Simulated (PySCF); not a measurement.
# Zn2H3BrO3

Zn2H3BrO3 is a small molecule, neutral, singlet. The structure, one conformer, was relaxed in the gas phase by PBE0-D3(BJ)/def2-SVP. No frequency run checks that it is a minimum.

SMILES: [OH][Zn-]1[OH+][Zn-]([Br])[OH+]1

```tsv
atom	x (Å)	y (Å)	z (Å)
O1	-0.574	2.841	-0.252
Zn2	-0.232	1.088	-0.091
O3	-0.613	-0.510	-1.116
Zn4	0.281	-1.798	-0.012
Br5	0.669	-4.021	0.062
O6	0.657	-0.228	1.029
H7	-0.217	3.362	0.474
H8	-1.073	-0.616	-1.950
H9	1.147	-0.141	1.848
```

Shieldings: GIAO PBE0/pcSseg-1. Shifts are against computed references at the same level: H TMS (σ 31.27 ppm). Core levels by delta-SCF with SCAN, pcX-2 on the ionised atom and pcseg-1 elsewhere, spin-free X2C; from the vacuum level, for chosen atoms.

Question: Give the shieldings and core levels atom by atom.

Answer: 
```tsv
atoms	bonded to	σ (ppm)	δ (ppm)	core level (eV)
O1	1 Zn + 1 H	377.1	-	1s 537.14
Zn2	3 O	1621.3	-	-
O3	2 Zn + 1 H	357.6	-	1s 538.52
Zn4	1 Br + 2 O	1639.2	-	-
Br5	1 Zn	3044.9	-	-
O6	2 Zn + 1 H	355.2	-	1s 538.50
H7	1 O	31.82	-0.55	-
H8	1 O	30.20	1.07	-
H9	1 O	30.37	0.90	-
```

Values are those of this one static structure; atoms that internal rotation interchanges would show their mean in an NMR spectrum.

Question: Which of O1, O3, O6 holds its core electrons tightest, and by how much against the loosest?

Answer: O3 (bonded to 2 Zn + 1 H), by 1.38 eV over O1 (bonded to 1 Zn + 1 H).

Question: By CAM-B3LYP/def2-SVPD (TDDFT singlets, Tamm-Dancoff triplets, ionisation by delta-SCF), where does absorption start, and what does vertical ionisation take?

Answer: The lowest singlet lies at 5.68 eV (f 0.032), the strongest of the first 6 at 6.46 eV (f 0.162), the lowest triplet at 5.31 eV; vertical ionisation takes 10.61 eV.

Shieldings and excitations lack spin-orbit coupling, which matters at and next to atoms heavier than Zn.

The 3 runs behind this took 4.3 min in all, one thread each of Intel Xeon 6975P-C on a shared host, launched as `OMP_NUM_THREADS=1 python cluster_run.py task.json out`.
